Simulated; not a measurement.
The numbers below are computed, except where a source is named.
Initial-state core-level shifts of the seaborgium ion Sg+ when its valence configuration changes from [Rn] 5f14 6d3 7s2. Code: a radial shooting solver on a logarithmic mesh with Libxc functionals. Model: scalar-relativistic Kohn-Sham, PBE, spin-polarised, spherical densities, finite nucleus; open shells are filled with parallel spins first (spin-orbit coupling, left out, can overturn this in heavy ions); Fermi nuclear charge, rms radius 5.97 fm (estimated from 0.836 A^(1/3) + 0.57 fm). Shifts are changes of the shell-averaged eigenvalues in eV (positive: less bound); the change of the density at the nucleus, which sets a Mossbauer isomer shift, is in e/bohr^3, on a base of 2.341e+07.

valence                    1s       3s       4f       5d  density at nucleus
5f14 6d2.5 7s2 7p0.5   -1.866   -1.887   -1.882   -1.885                 +94
5f14 6d3 7p2           -3.678   -3.639   -3.646   -3.638               -1661
5f14 6d5               +3.266   +3.386   +3.365   +3.396               -1689
5f14 6d3 7s1.5 7p0.5   -0.928   -0.920   -0.921   -0.920                -366
5f12 6d3 7s2 7p2      -22.207  -24.238  -23.919  -21.558               +1399
5f14 6d4 7s1           +1.783   +1.840   +1.828   +1.838                -839
5f14 6d3 7s1 7p1       -1.788   -1.772   -1.776   -1.776                -760
5f13 6d4 7s2           -7.023   -7.947   -7.828   -6.751                +479
5f14 6d2 7s2 7p1       -3.742   -3.786   -3.774   -3.780                +187

Run times: 10 timed runs behind this needed 0.46 to 0.49 s of wall time each (median 0.48 s), on one thread (processor not recorded).
